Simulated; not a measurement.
The radium ion Ra10+, 78 electrons, occupied as [Xe] 4f14 5d10. Calculated with a radial shooting solver on a logarithmic mesh with Libxc functionals: scalar-relativistic Kohn-Sham, exchange-only LDA, spin-polarised, spherical densities, point nucleus.

X-ray form factor f0, the Fourier transform of the density (f0(0) = 78):

| sin(theta)/lambda (1/angstrom) | f0 (electrons) |
|---|---|
| 0.05 | 77.597 |
| 0.1 | 76.415 |
| 0.15 | 74.534 |
| 0.2 | 72.076 |
| 0.25 | 69.187 |
| 0.3 | 66.022 |
| 0.4 | 59.432 |
| 0.5 | 53.204 |
| 0.6 | 47.787 |
| 0.8 | 39.465 |
| 1 | 33.368 |
| 1.25 | 27.302 |
| 1.5 | 22.497 |
| 2 | 16.514 |

Cost: the run behind this needed 0.29 s of wall time on one thread (processor not recorded).
